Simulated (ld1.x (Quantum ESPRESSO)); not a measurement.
**Pseudopotential generation for lanthanum (La): TM, PBE, scalar-relativistic.**

La, norm-conserving Troullier–Martins (Kleinman–Bylander form), made with ld1.x (Quantum ESPRESSO) 7.5 (PBE, scalar-relativistic). Core [Kr] 4d10 5s2, reference 4f0 5p6 5d1 6s1.5 6p0 (charge +0.5). Waves: 6s (bound): rc 3.90 bohr; 5p (bound): rc 2.05 bohr; 4f (bound, empty): rc 1.40 bohr; 5d (bound): rc 3.75 bohr. Local part: the d channel. Core correction: none.

All-electron outer shells of the reference configuration (PBE, scalar-relativistic, ld1.x):

```tsv
shell	level (eV)	outermost node (bohr)	outermost maximum (bohr)
4d	-106.64	0.32	0.68
5s	-41.70	0.77	1.41
5p	-25.17	0.83	1.58
4f	-7.12	–	0.75
6s	-5.94	1.86	3.69
5d	-5.69	0.95	2.19
6p	-3.30	2.19	4.69
```

Results:

```
Cutoffs needed      : 30 Ry and 50 Ry (the cutoffs (Ry, on a coarse ladder) from which the occupation-weighted sum of valence levels, in a spherical-Bessel basis at the reference potential, stays within 10 and 1 mRy of its value at 400 Ry) The cutoffs count occupied waves only; the empty 4f level needs 160 Ry at the loose tolerance.
Ghost test          : ghost state, extra bound levels that the all-electron valence spectrum of the same l lacks: s at -20.1 eV; a true bound ghost makes a file unfit for plane-wave use (spherical-Bessel basis up to 400 Ry, 20 bohr box)
Configuration tests : 1 of 7 tests not solved or not reliable; not counted: 4f0 5p5 5d1 6s2 6p0 (solver errors, printed error -260 eV)
```

Generation and tests took about 6 s on one core of a shared server CPU.
